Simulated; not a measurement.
Reactions of GeH₆Si (`[SiH3][GeH3]`).

Gas-phase electronic energies from the program, PBE0-D4/def2-TZVP geometries. CCSD(T)/CBS is the MP2 limit (def2-TZVPP, def2-QZVPP) plus CCSD(T) − MP2 in def2-TZVPP, frozen cores. This one scheme is used for every species, atoms too. No spin–orbit coupling; open shells (•) take unrestricted orbitals. Spin–orbit coupling would lower the free atoms: a little for F. Bonds to Ge are less sure, by a few kJ/mol each and by 10 to 20 or more in all where they break to atoms, as the def2 sets lack core-valence functions. Scalar relativity is left out up to krypton. One conformer a species, not always the lowest.

(1) Order these by ΔE at CCSD(T)/CBS, lowest first. (Estimate.)
A. `[SiH3][GeH3]` + `OCS[SiH3]` → `OC[S][GeH3]` + disilane
B. `[SiH3][GeH3]` + `[OH]`• → `[SiH2][GeH3]`• + H₂O
C. `[SiH3][GeH3]` + `[OH][GeH2][GeH3]` → `[SiH3][GeH2][GeH2][GeH3]` + H₂O
D. `[SiH3][GeH3]` + `F[Si](F)(F)[AlH2]` → `[AlH2][SiH2][GeH3]` + `F[SiH](F)F`
E. `[SiH3][GeH3]` + `[CH3]`• → `[SiH2][GeH3]`• + CH₄
F. `[SiH3][GeH3]` + `BN` → `B[NH][GeH3]` + SiH₄
G. `[SiH3][GeH3]` + `BOCCO` → `BO[SiH2][GeH3]` + ethanol
H. `[SiH3][GeH3]` + F• → `[SiH2][GeH3]`• + H–F

Largest T1 diagnostic: 0.013, for `[SiH2][GeH3]`•.

Answers

(1) H (-199.7 kJ/mol), G (-158.7 kJ/mol), B (-133.3 kJ/mol), E (-76.0 kJ/mol), C (-34.4 kJ/mol), D (-23.3 kJ/mol), F (+17.8 kJ/mol), A (+27.0 kJ/mol).

Wall-clock times of runs on species here: PBE0-D4/def2-TZVP vibrational analysis (18 runs), 0.8 s to 3 min each. They ran on 2 to 4 threads of various AMD EPYC and Arm Neoverse processors (where recorded), plus one NVIDIA H100 GPU for one of the runs. Some shared hosts and GPUs; development build.
